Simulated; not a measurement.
Program: an electronic-structure code.

Input file:

```yaml
crystal:
  periodic: [false, false, false]
  atoms:
    - { symbol: W, position_ang: [-0.209896, -0.527044, -0.361441] }
    - { symbol: Cl, position_ang: [-0.086968, -0.308372, 2.077455] }
    - { symbol: H, position_ang: [0.876893, 0.765471, -0.253429] }
    - { symbol: H, position_ang: [-0.760798, 0.936497, 0.252101] }
    - { symbol: Cl, position_ang: [-2.43503, -0.554938, -0.883807] }
    - { symbol: O, position_ang: [0.553167, -2.147642, 0.227272] }
    - { symbol: H, position_ang: [0.694773, -2.299398, 1.192249] }
    - { symbol: Cl, position_ang: [0.630686, -0.435385, -2.479741] }
    - { symbol: Br, position_ang: [-1.695009, 3.083449, 2.204677] }
    - { symbol: H, position_ang: [-1.052218, 1.798459, 2.403165] }
basis:
  gaussian: { orbitals: def2-SVP }
hamiltonian:
  xc: pbe
neb:
  order_check: false
  images: 7
  f_tol: 0.05
  max_iterations: 8
  final_atoms:
    - { symbol: W, position_ang: [-0.40778018, -0.0313529, -0.16634334] }
    - { symbol: Cl, position_ang: [-1.01048339, -0.41997863, 2.77728312] }
    - { symbol: H, position_ang: [0.78539307, 0.56604175, 0.87219282] }
    - { symbol: H, position_ang: [0.77209681, 1.08613205, -0.62568152] }
    - { symbol: Cl, position_ang: [-2.7170395, -0.45290278, -0.24158531] }
    - { symbol: O, position_ang: [0.52870058, -1.60787302, 0.18153891] }
    - { symbol: H, position_ang: [1.19236716, -1.80211549, 0.8712054] }
    - { symbol: Cl, position_ang: [-0.22664489, -0.17382063, -2.45849615] }
    - { symbol: Br, position_ang: [-1.15124085, 2.28837876, 0.67901003] }
    - { symbol: H, position_ang: [-1.24976883, 0.85858788, 2.48937703] }
  initial_path:
    images:
      - { positions_ang: [[-0.209896, -0.527044, -0.361441], [-0.086968, -0.308372, 2.077455], [0.876893, 0.765471, -0.253429], [-0.760798, 0.936497, 0.252101], [-2.43503, -0.554938, -0.883807], [0.553167, -2.147642, 0.227272], [0.694773, -2.299398, 1.192249], [0.630686, -0.435385, -2.479741], [-1.695009, 3.083449, 2.204677], [-1.052218, 1.798459, 2.403165]] }
      - { positions_ang: [[-0.15957292, -0.39547664, -0.27274471], [-0.05212568, -0.19842289, 2.24045953], [1.08465591, 0.59891449, -0.20251193], [-0.5982389, 1.13094983, 0.16726358], [-2.42472435, -0.4511423, -0.64954529], [0.4414741, -2.09453864, 0.19151534], [0.65273814, -2.27632048, 1.13457299], [0.4575605, -0.35556047, -2.45812558], [-1.80548478, 2.74170519, 1.86953444], [-1.08068202, 1.6109889, 2.35808263]] }
      - { positions_ang: [[-0.10924983, -0.26390929, -0.18404843], [-0.01728336, -0.08847378, 2.40346406], [1.29241882, 0.43235797, -0.15159485], [-0.4356798, 1.32540266, 0.08242616], [-2.4144187, -0.34734659, -0.41528358], [0.3297812, -2.04143528, 0.15575867], [0.61070328, -2.25324296, 1.07689699], [0.284435, -0.27573593, -2.43651016], [-1.91596056, 2.39996139, 1.53439187], [-1.10914605, 1.4235188, 2.31300026]] }
      - { positions_ang: [[-0.05892675, -0.13234193, -0.09535214], [0.01755897, 0.02147534, 2.5664686], [1.50018173, 0.26580146, -0.10067778], [-0.27312069, 1.5198555, -0.00241126], [-2.40411305, -0.24355089, -0.18102187], [0.2180883, -1.98833192, 0.12000201], [0.56866842, -2.23016543, 1.01922098], [0.11130949, -0.1959114, -2.41489473], [-2.02643634, 2.05821758, 1.19924931], [-1.13761007, 1.2360487, 2.26791789]] }
      - { positions_ang: [[-0.00860366, -0.00077458, -0.00665586], [0.05240129, 0.13142445, 2.72947313], [1.70794464, 0.09924494, -0.0497607], [-0.11056159, 1.71430833, -0.08724867], [-2.39380741, -0.13975519, 0.05323984], [0.1063954, -1.93522855, 0.08424535], [0.52663356, -2.20708791, 0.96154497], [-0.06181601, -0.11608686, -2.39327931], [-2.13691212, 1.71647377, 0.86410675], [-1.1660741, 1.0485786, 2.22283552]] }
      - { positions_ang: [[-0.10839779, -0.00841916, -0.04657773], [-0.21331988, -0.00642632, 2.74142563], [1.47730675, 0.21594414, 0.18072768], [0.11010301, 1.55726426, -0.22185689], [-2.47461543, -0.21804209, -0.02046645], [0.21197169, -1.85338967, 0.10856874], [0.69306696, -2.10584481, 0.93896008], [-0.10302323, -0.13052031, -2.40958352], [-1.8904943, 1.85945002, 0.81783257], [-1.18699778, 1.00108092, 2.2894709]] }
      - { positions_ang: [[-0.20819192, -0.01606374, -0.0864996], [-0.47904105, -0.14427709, 2.75337812], [1.24666886, 0.33264335, 0.41121606], [0.33076761, 1.40022019, -0.3564651], [-2.55542345, -0.29632898, -0.09417274], [0.31754799, -1.77155079, 0.13289213], [0.85950036, -2.0046017, 0.91637519], [-0.14423045, -0.14495375, -2.42588773], [-1.64407648, 2.00242627, 0.77155839], [-1.20792146, 0.95358324, 2.35610627]] }
      - { positions_ang: [[-0.30798605, -0.02370832, -0.12642147], [-0.74476222, -0.28212786, 2.76533062], [1.01603096, 0.44934255, 0.64170444], [0.55143221, 1.24317612, -0.49107331], [-2.63623148, -0.37461588, -0.16787902], [0.42312428, -1.68971191, 0.15721552], [1.02593376, -1.90335859, 0.8937903], [-0.18543767, -0.15938719, -2.44219194], [-1.39765867, 2.14540252, 0.72528421], [-1.22884514, 0.90608556, 2.42274165]] }
      - { positions_ang: [[-0.40778018, -0.0313529, -0.16634334], [-1.01048339, -0.41997863, 2.77728312], [0.78539307, 0.56604175, 0.87219282], [0.77209681, 1.08613205, -0.62568152], [-2.7170395, -0.45290278, -0.24158531], [0.52870058, -1.60787302, 0.18153891], [1.19236716, -1.80211549, 0.8712054], [-0.22664489, -0.17382063, -2.45849615], [-1.15124085, 2.28837876, 0.67901003], [-1.24976883, 0.85858788, 2.48937703]] }
  n_images: 5
```

Launched with:

```bash
$ dft run input.yaml --threads 4 --pin off --max-ram 5120MiB --backend cpu --events-out ev --progress --plain --runs-dir out
```

**Question.** What happens when this is run?

**Answer.** The input was rejected before any iteration.

```
Error: YAML parse error: error: line 45 column 3: unknown field `n_images`, expected one of images, spring, climbing, order_check, relax_end_points, f_tol, exx_force_gate, max_iterations, max_displacement, density_extrapolation, optimiser, initial_path, freeze_fraction, magnetization_jump, magnetization_bend, levels_near_fermi, parallel_images, constraints, final_atoms
  --> <input>:45:3
   |
43 |       - { positions_ang: [[-0.30798605, -0.02370832, -0.12642147], …
44 |       - { positions_ang: [[-0.40778018, -0.0313529, -0.16634334], […
45 |   n_images: 5
   |   ^ unknown field `n_images`, expected one of images, spring, climbing, order_check, relax_end_points, f_tol, exx_force_gate, max_iterations, max_displacement, density_extrapolation, optimiser, initial_path, freeze_fraction, magnetization_jump, magnetization_bend, levels_near_fermi, parallel_images, constraints, final_atoms
```

The PBE/def2-SVP path search behind this (10 atoms in its input) lasted 0.03 s of wall time on 4 threads of Arm Neoverse V1. The host was shared, and the program was a development build.
